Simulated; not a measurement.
HfO$_{2}$, charge -1, doublet, geometry from GFN2-xTB (such geometries of metal compounds can be far from the true shape) (the multiplicity is a formal guess) (core potentials on Hf) (a gas-phase anion, which may not be bound at this level). Base run: SVWN5/def2-SVP run with an electronic-structure code.

The input:
Input:
```yaml
crystal:
  periodic: [false, false, false]
  atoms:
    - {symbol: Hf, position_ang: [0.07930449, -0.00091257, 0.09359019]}
    - {symbol: O, position_ang: [0.87529993, 0.28197236, -1.46253691]}
    - {symbol: O, position_ang: [-1.58904031, -0.27375928, 0.62022524]}
basis:
  gaussian:
    orbitals: def2-SVP
hamiltonian:
  xc: {name: SVWN5}
total_charge: -1
magnetization: {spin_polarized: true, initial_magnetization: 1}
```

Each row names what was changed in the base input (with any setting that the change needs).

| change | ΔE vs base (eV) | <S^2> |
|---|---|---|
| base | 0.00 | 0.753 |
| charge = -1; multiplicity = 6; reference = restricted open-shell | 7.90 | 8.750 |
| charge = 0; multiplicity = 1 | 2.14 | 0.000 |
| charge = 0; multiplicity = 3 | 3.00 | 2.003 |
| charge = 1; multiplicity = 2 | 10.89 | 0.759 |
| charge = 0; multiplicity = 3; reference = restricted open-shell | 3.02 | 2.000 |
| reference = restricted open-shell | 0.01 | 0.750 |
| charge = -1; multiplicity = 4 | ___ | ___ |
| charge = -2; multiplicity = 1 | ___ | 0.000 |
| charge = -1; multiplicity = 6 | ___ | ___ |

**Question.** Fill in the missing entries.

**Answer.** 
- charge = -1; multiplicity = 4, ΔE vs base (eV): 2.52
- charge = -1; multiplicity = 4, <S^2>: 3.752
- charge = -2; multiplicity = 1, ΔE vs base (eV): 3.16
- charge = -1; multiplicity = 6, ΔE vs base (eV): 7.86
- charge = -1; multiplicity = 6, <S^2>: 8.754

All states are at the same geometry, so the differences are vertical. Another spin state of an ion may lie lower. Anions depend strongly on diffuse functions, and one that lies above the neutral species isn't bound at this level. A row whose <S^2> is well above S(S+1) is a mixture of spin states.
